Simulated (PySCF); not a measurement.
# ThO(NH) at several levels of theory

Computed with PySCF 2.14.0 (density fitting, no spin-orbit coupling) at the geometry relaxed with PBE:

```xyz
4
ThO(NH) (singlet)
Th    0.7154    0.0401    0.0032
O    -0.5973   -0.0335    1.3786
N    -0.0169   -0.0009   -1.8545
H    -0.6122   -0.0343   -2.6926
```

```tsv
level	basis	state	HOMO (eV)	gap (eV)	charge on Th1 (e)	population of f-type functions on Th1 (core shells left out)	dipole about the centre of mass (D)	largest force component (eV/Å)
PBE	Th Stuttgart RSC 1997 with ECP60, O def2-SVP, N def2-SVP, H def2-SVP	singlet	-4.67	1.90	0.74	1.01	5.59	0.01
PBE	Th Stuttgart RSC 1997 with ECP60, O def2-TZVP, N def2-TZVP, H def2-TZVP	singlet	-4.65	1.87	1.16	0.92	5.61	0.19
PBE	Th cc-pVDZ-X2C, O x2c-SVPall, N x2c-SVPall, H x2c-SVPall	singlet	-4.59	1.85	0.54	1.05	5.55	0.15
```

Charges are Mulliken's, which hang on the basis. The relaxation used the grid (50, 194), these runs (75, 302) or, all-electron (x2c bases, spin-free X2C Hamiltonian), (99, 590).

Q: Order these levels, in the first row's basis, by the HOMO–LUMO gap they give here, smallest first.
A. M06-L
B. TPSS
C. B3LYP
D. r2SCAN

A: B (2.12 eV), D (2.53 eV), A (2.74 eV), C (3.16 eV).

Q: And their other results?

A: 
| level | state | HOMO (eV) | gap (eV) | charge on Th1 (e) | population of f-type functions on Th1 (core shells left out) | dipole about the centre of mass (D) | largest force component (eV/Å) |
| --- | --- | --- | --- | --- | --- | --- | --- |
| TPSS | singlet | -4.66 | 2.12 | 0.82 | 0.98 | 5.75 | 0.16 |
| r2SCAN | singlet | -4.81 | 2.53 | 0.89 | 0.97 | 5.96 | 0.24 |
| B3LYP | singlet | -5.63 | 3.16 | 0.85 | 0.95 | 6.09 | 0.43 |
| M06-L | singlet | -4.59 | 2.74 | 1.06 | 0.96 | 5.96 | 0.39 |

In the first row's basis the gap widens with exact exchange: 1.9 to 2.7 eV for PBE, TPSS, r2SCAN, M06-L (none); 3.2 eV for B3LYP (a fixed share).

No frequency check is given that shows the relaxed geometry to be a minimum, and it was reached by following one of several unstable modes of a saddle point.

Timing: 7 timed runs behind this (inputs of 4 atoms) took 8.5 to 71 s of wall time each (median 14 s), on 2 threads of Arm Neoverse N1. The hosts were shared with other jobs, which can slow a run.
